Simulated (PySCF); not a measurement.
CH₈Ge₂, SMILES [CH3][GeH2][GeH3]. Heavy atoms are numbered as in [CH3:1][GeH2:2][GeH3:3]. Hydrogens are named by the atom that carries them.

Geometry optimised at PBE-D3(BJ)/def2-SVP. This is a generated structure with no PubChem entry under its InChIKey; it may be hypothetical.

Level of theory: B3LYP/def2-TZVP (PySCF).

ESP charges are fitted to the potential on shells at 1.4 to 2.0 van der Waals radii. Atomic charges (e), one atom of each kind:

```
atom          IAO      Löwdin  ESP fit  meta-Löwdin  Mulliken
----------  -----  ----------  -------  -----------  --------
C1 (CH3)    -0.65  (withheld)    -0.58        -0.52     -0.45
Ge2 (GeH2)   0.41        0.25     0.45         0.31      0.14
Ge3 (GeH3)   0.21        0.19    -0.01         0.13      0.03
H on C1      0.15  (withheld)     0.15         0.12      0.13
H on Ge2    -0.09       -0.05    -0.12        -0.07     -0.02
H on Ge3    -0.08  (withheld)    -0.02        -0.05     -0.02
```

### Question
Fill in the missing entries. (Estimate from the structure and the level; the computed values follow.)

### Answer

- C1 (CH3), Löwdin: -0.52
- H on C1, Löwdin: 0.12
- H on Ge3, Löwdin: -0.06
